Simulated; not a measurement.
Results of a calculation; reference values are marked as such.
These are the eigenvalues of the occupied orbitals of an atom or ion with whole-number occupations (hartree). Code: a radial shooting solver on a logarithmic mesh with Libxc functionals. Model: scalar-relativistic Kohn-Sham, PBE, spin-polarised, spherical densities, finite nucleus; Fermi nuclear charge, rms radius of each element as measured or else 0.836 A^(1/3) + 0.57 fm.

| orbital | eigenvalue |
|---|---|
| 1s up | -3933.176 |
| 1s down | -3933.174 |
| 2s up | -727.3092 |
| 2s down | -727.3078 |
| 2p up | -611.3671 |
| 2p down | -611.3658 |
| 3s up | -182.4112 |
| 3s down | -182.4098 |
| 3p up | -149.9212 |
| 3p down | -149.9197 |
| 3d up | -120.1927 |
| 3d down | -120.1914 |
| 4s up | -46.35244 |
| 4s down | -46.35020 |
| 4p up | -35.71901 |
| 4p down | -35.71653 |
| 4d up | -24.49732 |
| 4d down | -24.49450 |
| 4f up | -12.42500 |
| 4f down | -12.42207 |
| 5s up | -11.00591 |
| 5s down | -11.00078 |
| 5p up | -7.79384 |
| 5p down | -7.78749 |
| 5d up | -4.29402 |
| 5d down | -4.28176 |
| 6s up | -2.77767 |
| 6p up | -1.97179 |
| 6p down | -1.94440 |

Which element is it, and in what charge state? The configuration may be excited. Open shells, if any, are filled with parallel spins first.

Answer. Z = 89, actinium, charge +4: Ac4+ in [Xe] 4f14 5d10 6s1 6p6. The list shows which subshells hold electrons but not how many an open one holds; the 1s level, -3933.2 hartree, gives Z - s = 88.7 by -(Z - s)^2/2, which with screening and relativity narrows Z to a few neighbours, and the depths of the outer levels then fix element, charge and occupations together.

Cost: the run behind this took 0.32 s of wall time on one thread (processor not recorded).
